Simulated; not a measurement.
Mulliken charges of C2H5ClGe (`C=[C](Cl)[GeH3]`) from ωB97M-V/def2-TZVPP (PBE0-D4/def2-TZVP geometry).

```
atom   x (Å)   y (Å)   z (Å)  charge (e)
  C1   0.567   1.473  -0.234      -0.195
  C2   0.493   0.171  -0.466      -0.096
 Cl3   1.492  -0.560  -1.685      -0.080
 Ge4  -0.687  -1.062   0.477       0.080
  H5  -0.060   1.922   0.528       0.102
  H6   1.239   2.123  -0.784       0.117
  H7  -1.634  -1.721  -0.534       0.028
  H8   0.160  -2.139   1.167       0.028
  H9  -1.481  -0.253   1.514       0.017
```

By hand: the dipole of these point charges (1 e Å = 4.8032 D).

Σ q r = (-0.260, -0.012, 0.269) e Å, of length 0.374 e Å = 1.80 D.

How does the dipole of the full density compare? (Estimate.)

Computed: (-0.151, 0.151, 0.194) e Å, 1.39 D; the point charges give 1.29 times that, at 34° from its direction.

Point charges leave out the atoms' own dipoles, such as those of lone pairs, and Mulliken's split depends on the basis, so the two needn't agree.

Wall times of runs on this molecule (9 atoms): PBE0-D4/def2-TZVPP single point, 2.2 s; B97M-V/def2-TZVPP single point, 5.5 s; PBE0-D4/def2-TZVP relaxation, 17 s; PBE0-D4/def2-TZVP vibrational analysis, 95 s. They ran on 4 threads of Intel Xeon at 2.6 GHz. The hosts were shared with other jobs. The program was a development build.
